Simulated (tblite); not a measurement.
Compound: C4H7BF2O2.
Numbering: `[OH:1][CH2:2][C@@H:3]1[O:4][C@@H:5]1[CH2:6][B:7]([F:8])[F:9]` (hydrogens: H10 on O1; H11, H12 on C2; H13 on C3; H14 on C5; H15, H16 on C6)

Computed with GFN2-xTB (tblite), gas phase: L-BFGS steps from a force-field or distance-geometry start until the largest atomic force falls under 0.01 eV/Å.

Step 23: E = -844.1976 eV
```
atom  x, y, z in Å  |  force x, y, z in eV/Å
O1     -3.1102    0.5306   -0.2474   -0.018   0.021  -0.015
C2     -1.8177    0.0076   -0.4399   -0.032  -0.001   0.006
C3     -0.8639    0.8309    0.4033   -0.019  -0.009  -0.017
O4      0.1002    1.6276   -0.2258   -0.051   0.000   0.000
C5      0.5676    0.5215    0.4841   -0.001  -0.003   0.022
C6      1.1649   -0.6366   -0.2998    0.020  -0.030  -0.020
B7      2.7469   -0.6163   -0.3590    0.002  -0.030  -0.023
F8      3.4524    0.3807   -0.8343    0.016   0.009   0.017
F9      3.4664   -1.6377    0.0589    0.058   0.004   0.001
H10    -3.7223    0.0957   -0.8498   -0.017  -0.004  -0.001
H11    -1.5216    0.0498   -1.4965   -0.012   0.055   0.030
H12    -1.7843   -1.0418   -0.1040    0.031  -0.009  -0.008
H13    -1.3552    1.2851    1.2602    0.002   0.014  -0.026
H14     1.0824    0.7608    1.4102    0.031   0.027   0.037
H15     0.8147   -1.5735    0.1354   -0.006  -0.021   0.019
H16     0.7720   -0.5756   -1.3164   -0.004  -0.023  -0.022
```

Step 24: E = -844.1982 eV
```
atom  x, y, z in Å  |  force x, y, z in eV/Å
O1     -3.1124    0.5307   -0.2431   -0.004   0.014  -0.016
C2     -1.8206    0.0074   -0.4412   -0.023   0.000   0.001
C3     -0.8647    0.8275    0.4016   -0.017   0.025  -0.021
O4      0.0992    1.6243   -0.2282   -0.051   0.015  -0.007
C5      0.5666    0.5207    0.4848    0.018  -0.018   0.014
C6      1.1669   -0.6363   -0.2969    0.051  -0.056  -0.044
B7      2.7503   -0.6167   -0.3594   -0.022  -0.019  -0.005
F8      3.4558    0.3810   -0.8333    0.013   0.006   0.014
F9      3.4702   -1.6385    0.0573    0.049   0.009  -0.006
H10    -3.7260    0.1004   -0.8471   -0.019  -0.007  -0.004
H11    -1.5258    0.0543   -1.4978   -0.021   0.049   0.024
H12    -1.7852   -1.0426   -0.1088    0.021  -0.023  -0.009
H13    -1.3555    1.2850    1.2559   -0.016   0.020   0.004
H14     1.0804    0.7625    1.4103    0.034   0.030   0.053
H15     0.8200   -1.5743    0.1387   -0.012  -0.017   0.019
H16     0.7731   -0.5766   -1.3135   -0.001  -0.029  -0.018
```

Question: Estimate the geometry and energy of step 25. (The exact step hangs on the optimiser's Hessian estimate; all steps are aligned on step 24, rigid shifts and turns removed.)

Answer: E = -844.1990 eV, largest force 0.096 eV/Å
```
atom  x, y, z in Å  |  force x, y, z in eV/Å
O1     -3.1151    0.5311   -0.2388    0.007   0.002  -0.014
C2     -1.8243    0.0072   -0.4425   -0.007   0.002  -0.001
C3     -0.8660    0.8240    0.3995   -0.006   0.048  -0.009
O4      0.0972    1.6207   -0.2310   -0.027   0.020  -0.010
C5      0.5658    0.5196    0.4858    0.030  -0.021  -0.003
C6      1.1698   -0.6370   -0.2943    0.057  -0.061  -0.048
B7      2.7543   -0.6175   -0.3600   -0.032  -0.005   0.013
F8      3.4597    0.3815   -0.8318    0.005  -0.001   0.012
F9      3.4753   -1.6393    0.0554    0.036   0.015  -0.014
H10    -3.7304    0.1055   -0.8442   -0.020  -0.009  -0.005
H11    -1.5309    0.0605   -1.4989   -0.027   0.037   0.010
H12    -1.7859   -1.0438   -0.1145    0.004  -0.029  -0.013
H13    -1.3560    1.2854    1.2511   -0.033   0.024   0.034
H14     1.0789    0.7651    1.4112    0.024   0.026   0.043
H15     0.8258   -1.5757    0.1428   -0.015  -0.011   0.013
H16     0.7743   -0.5782   -1.3107    0.004  -0.038  -0.010
```

The energy changes by -0.0007 eV. The first-order estimate −F·Δx gives -0.0010 eV and the mean of the old and new forces, exact on a quadratic surface, -0.0007 eV. The step makes an angle of 73° with the force vector and moves no atom by more than 0.008 Å.

The cost below is that of the whole relaxation. On one thread, Arm Neoverse V2 (aarch64), on a shared host, this took 0.96 s wall.
